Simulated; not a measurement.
# Which isomer of C4H3B gives these data?

These gas-phase data were calculated for one isomer of C4H3B at BLYP-D3(BJ)/def2-SVP (harmonic, unscaled wavenumbers; equilibrium rotational constants with average atomic masses):

```
rotational constants            : 27.51, 3.274, 2.926 GHz
all wavenumbers above 1500 cm⁻¹ : 3395, 3130, 2669, 2125, 1583
```

Candidates:

(1) `C#CC1=CB1`, a singlet
(2) `C#CB1C=C1`, a singlet
(3) `C#CBC#C`, a singlet

Q: Assign the data to one candidate and say why.

A: Candidate (1). The band at 2669 cm⁻¹ lies where the B–H stretch is expected; (2) has no mode between 2350 and 2900 cm⁻¹. 1 mode lies between 3300 and 3560 cm⁻¹, one for each ≡C–H bond, while (3) has 2.

The same quantities for all candidates:

```
     rotational constants (GHz)   wavenumbers above 1500 cm⁻¹  E above the lowest, BLYP-D3(BJ)/def2-SVP (kcal/mol)
(1)         27.51, 3.274, 2.926  3395, 3130, 2669, 2125, 1583                                                  8.5
(2)         32.07, 2.861, 2.626  3388, 3128, 3103, 2102, 1570                                                  0.0
(3)          25.8, 2.467, 2.252  3384, 3384, 2531, 2087, 2080                                                  7.4
```

Harmonic stretches to hydrogen usually lie a few per cent above observed fundamentals. Programs: an electronic-structure code.

Run times: 6 timed runs behind this (inputs of 8 atoms) took 14 s to 2.4 min of wall time each (median 61 s), on one thread of Intel Xeon at 2.5 GHz (Skylake/Cascade Lake). Launch command: `dft run input.yaml --threads 1 --pin off --max-ram 2610MiB --events-out events.jsonl --progress --plain --runs-dir runs`. The hosts were shared, so the times are rough. The program was a development build.
